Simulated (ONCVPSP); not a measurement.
# Scattering properties, ONCV potential for actinium (Ac)

actinium (Ac), optimised norm-conserving Vanderbilt (ONCV), made with ONCVPSP 4.0.1 (PBE, scalar-relativistic). Core [Xe] 4f14 5d10, reference 6s2 6p6 6d1 7s1.5 7p0.5. Waves: 6s+7s: rc 2.50 bohr, ncon 4, nbas 8, qcut 4.3 1/bohr, 2 projectors; 6p+7p: rc 3.00 bohr, ncon 3, nbas 8, qcut 4.1 1/bohr, 2 projectors; 6d: rc 3.65 bohr, ncon 3, nbas 8, qcut 5.2 1/bohr, 2 projectors, debl 2.4 Ha; f scattering state at 0.23 Ha: rc 3.15 bohr, ncon 5, nbas 8, qcut 3.1 1/bohr, 1 projector. Local part: polynomial inside 1.95 bohr (lpopt 5, dvloc0 0 Ha). Core correction: Teter function, fcfact 3.5, rcfact 1.65.

In the f channel the program set the typed energies aside and used -0.021 Ha.

The phase is arctan(r·R′/R) of the radial function R(r), unwrapped; energies in Ha, scanned from -3 to 5 Ha. A pole is an energy at which the radial function vanishes at the test radius. The pseudo phase is shifted by a multiple of π to meet the all-electron one at the reference energy, and phase errors are pseudo minus all-electron; the curves can meet again beyond the range given. Levels narrower than the energy grid can be missing from the lists of poles. Where the grid stepped over a known ghost or core level, its pole and its step of π were put in at the level’s energy.

Question: For each channel, where are the poles, and over which energies does the pseudopotential scatter like the atom?

Answer:

```csv
channel,radius (bohr),reference energy (Ha),"poles, all-electron","poles, pseudo",unbroken range about the reference energy with phases within 0.05 rad,phase error 1 Ha above the reference energy (rad)
s,2.54,-0.16,"-1.30, 3.01","-1.30, 1.90, 3.23",below 1.8,-0.011
p,3.04,-0.05,"-0.60, 2.29","-0.60, 2.01, 3.40",below 2.1,-0.012
d,3.71,-0.10,"-2.97, 0.16, 2.04, 4.94","0.16, 2.04, 4.35",-3.0 to 0.8,-0.045
f,3.19,-0.02,"0.07, 1.84, 4.85","0.08, 2.95, 4.81",below 0.2,+0.740
```

Note: no bound ghost flagged; GHOST(+) flagged for s at 55.8 eV.

Phases in the s channel:

| E (Ha) | all-electron | pseudo |
| --- | --- | --- |
| -2.98 | 1.312 | 1.311 |
| -2.76 | 1.284 | 1.284 |
| -2.54 | 1.245 | 1.245 |
| -2.32 | 1.181 | 1.181 |
| -2.10 | 1.051 | 1.051 |
| -1.88 | 0.630 | 0.629 |
| -1.66 | -0.885 | -0.886 |
| -1.44 | -1.455 | -1.455 |
| -1.22 | -1.619 | -1.619 |
| -1.00 | -1.709 | -1.709 |
| -0.78 | -1.779 | -1.779 |
| -0.56 | -1.851 | -1.851 |
| -0.34 | -1.939 | -1.939 |
| -0.12 | -2.068 | -2.068 |
| 0.10 | -2.289 | -2.289 |
| 0.32 | -2.717 | -2.720 |
| 0.54 | -3.407 | -3.415 |
| 0.76 | -3.953 | -3.963 |
| 0.98 | -4.233 | -4.245 |
| 1.20 | -4.384 | -4.397 |
| 1.42 | -4.475 | -4.493 |
| 1.64 | -4.537 | -4.566 |
| 1.86 | -4.581 | -4.664 |
| 2.08 | -4.616 | -7.622 |
| 2.30 | -4.644 | -7.743 |
| 2.52 | -4.668 | -7.782 |
| 2.74 | -4.689 | -7.809 |
| 2.96 | -4.708 | -7.830 |
| 3.18 | -4.727 | -7.850 |
| 3.40 | -4.745 | -7.868 |
| 3.62 | -4.763 | -7.886 |
| 3.84 | -4.783 | -7.904 |
| 4.06 | -4.805 | -7.924 |
| 4.28 | -4.830 | -7.946 |
| 4.50 | -4.862 | -7.972 |
| 4.72 | -4.904 | -8.005 |
| 4.94 | -4.963 | -8.051 |

Timing: the ONCVPSP run behind this needed 5 s on one thread (processor not recorded).
